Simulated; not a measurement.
Reactions of C2HF3Ge, SMILES `C#[C][Ge]([F])([F])[F]`.

Calculated with an electronic-structure code (gas phase, PBE0-D4/def2-TZVP geometries, no zero-point term in ΔE). CCSD(T)/CBS adds triple-zeta CCSD(T) − MP2 to the extrapolated MP2 energy (def2 sets, frozen cores). This one scheme is used for every species, atoms too. DFT in def2-TZVPP. Open shells (•) are unrestricted, without spin–orbit coupling. Spin–orbit coupling would lower the free atoms: a little for C, F; clearly for Ge. Elements past krypton have def2 core potentials. Bonds to Ge, I are less sure, by a few kJ/mol each and by 10 to 20 or more in all where they break to atoms, as the def2 sets lack core-valence functions. Scalar relativity is left out up to krypton. Each species was taken in one conformer, which may not be the lowest. Close contacts that the SMILES don't draw, and that count in the energies: Ge···O 2.15 Å in `CC(=O)[O][Ge]([F])([F])[F]`.

| reaction | CCSD(T)/CBS(def2) (kcal/mol) |
| --- | --- |
| `C#[C][Ge]([F])([F])[F]` → 2 C• + 3 F• + Ge• + H• | 716.9 |
| `C#[C][Ge]([F])([F])[F]` → `[F][Ge][F]` + `C#CF` | 60.6 |
| `C#[C][Ge]([F])([F])[F]` + `CC(=O)O` → `CC(=O)[O][Ge]([F])([F])[F]` + `C#C` | -3.1 |
| `C#[C][Ge]([F])([F])[F]` + CH₃OH → `C#COC` + `[F][GeH]([F])[F]` | ? |
| `C#[C][Ge]([F])([F])[F]` + CH₃OH → `C[O][Ge]([F])([F])[F]` + `C#C` | -5.4 |
| `C#[C][Ge]([F])([F])[F]` + NH₃ → `[NH2][Ge]([F])([F])[F]` + `C#C` | ? |
| `C#[C][Ge]([F])([F])[F]` + `C#N` → `N#[C][Ge]([F])([F])[F]` + `C#C` | 6.2 |
| `C#[C][Ge]([F])([F])[F]` + `[SiH3]S` → `C#CS[SiH3]` + `[F][GeH]([F])[F]` | 12.2 |
| `C#[C][Ge]([F])([F])[F]` + HI → `[F][Ge]([F])([F])[I]` + `C#C` | ? |
| `C#[C][Ge]([F])([F])[F]` + CH₃OH → `C#[C][Ge]([F])([F])[O]C` + H–F | 2.5 |

(1) Fill in the missing values. (An estimate is asked.)

Largest T1 diagnostic: 0.015, for `[F][Ge][F]`.

Results:

(1) The calculation gave: `C#[C][Ge]([F])([F])[F]` + CH₃OH → `C#COC` + `[F][GeH]([F])[F]`: +23.4 kcal/mol; `C#[C][Ge]([F])([F])[F]` + NH₃ → `[NH2][Ge]([F])([F])[F]` + `C#C`: -2.3 kcal/mol; `C#[C][Ge]([F])([F])[F]` + HI → `[F][Ge]([F])([F])[I]` + `C#C`: -13.2 kcal/mol.

Wall-clock times of runs on species here (2 to 11 atoms): PBE0-D4/def2-TZVPP single point (20 runs), 0.15 to 24 s each on 2 to 4 threads, plus one NVIDIA H100 GPU for 2 of the runs; PBE0-D4/def2-TZVP vibrational analysis (18 runs), 1.2 s to 2.4 min each on 2 to 4 threads, plus one NVIDIA H100 GPU for 2 of the runs. They ran on various AMD EPYC and Arm Neoverse processors (where recorded). Some hosts and some GPUs were shared, so the times are rough. The program was a development build.
